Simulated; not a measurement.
Consider the hydrogenolysis of a C–N bond: `NC1N[SiH2]1` + H₂ → `C1N[SiH2]1` + NH₃.

Computed with an electronic-structure code on PBE0-D4/def2-TZVP structures; ΔE is electronic, products minus reactants. CCSD(T)/CBS adds triple-zeta CCSD(T) − MP2 to the extrapolated MP2 energy (def2 sets, frozen cores). This one scheme is used for every species. Functionals use def2-TZVPP. HSE06 is defined as in plane-wave codes. Each species was taken in one conformer, which may not be the lowest.

`NC1N[SiH2]1`:

Cartesian coordinates in Å:
```
N -0.865 -1.248 0.733
C -0.587 -0.067 -0.013
N 0.542 -0.076 -1.001
Si 0.807 1.104 0.225
H -0.035 -1.603 1.189
H -1.215 -1.982 0.127
H -1.507 0.379 -0.394
H 0.319 0.088 -1.972
H 1.948 0.857 1.135
H 0.593 2.549 -0.029
```

H₂:

```xyz
2

H     0.196    0.030    0.316
H    -0.196   -0.030   -0.316
```

`C1N[SiH2]1`:

Cartesian coordinates in Å:
```
C -0.595 0.510 0.524
N -0.310 0.387 -0.937
Si 0.866 -0.457 0.000
H -0.538 1.528 0.902
H -1.449 -0.043 0.913
H -1.027 -0.057 -1.491
H 0.804 -1.931 0.132
H 2.249 0.063 -0.044
```

NH₃:

```xyz
4

N    -0.035    0.011   -0.279
H     0.935   -0.135   -0.027
H    -0.333    0.868    0.169
H    -0.567   -0.744    0.137
```

CCSD(T)/CBS gives -19.0 kcal/mol.

**Question.** Another level gave -19.0 kcal/mol. Which?
A. CCSD/def2-TZVPP
B. PBE-D4/def2-TZVPP
C. HSE06-D4/def2-TZVPP
D. PBE0/def2-TZVPP

**Answer.** D. PBE0 -19.0, HSE06-D4 -18.1, CCSD/def2-TZVPP -20.0, PBE-D4 -16.6 kcal/mol.

Largest T1 diagnostic among the species: 0.012.

The D4 term adds +1.8 kcal/mol with B3LYP and +1.0 kcal/mol with PBE0; it sums over pairs of atoms, weighted by their polarisabilities, and B3LYP, whose exchange is more repulsive, gets the larger term. From BLYP to BHLYP (50 % exact exchange), in def2-TZVPP and without D4, ΔE moves by −1.7 kcal/mol. At CCSD(T), def2-SVP lies +3.1 kcal/mol from the extrapolated value and def2-TZVPP +0.0 kcal/mol.

B3LYP here is the variant with VWN-RPA as its local correlation; programs differ in this.

CCSD(T)/CBS has its own doubt, a few kJ/mol and more with outer-core shells, so smaller differences from it don't rank the levels.

Wall times of runs on species here (2 to 10 atoms): CCSD(T)/def2-SVP single point (4 runs), 0.1 to 3.7 s each; PBE0-D4/def2-TZVPP single point (4 runs), 0.05 to 3.5 s each; PBE-D4/def2-TZVPP single point (4 runs), 0.1 to 3.2 s each; PBE0-D4/def2-TZVP relaxation (4 runs), 0.15 to 39 s each; CCSD(T)/def2-TZVPP single point (4 runs), 0.1 to 98 s each; PBE0-D4/def2-TZVP vibrational analysis (4 runs), 0.15 s to 2.5 min each. They ran on 2 threads of AMD EPYC 7R13 or Arm Neoverse V1 (where recorded). Some hosts were shared, and the program was a development build.
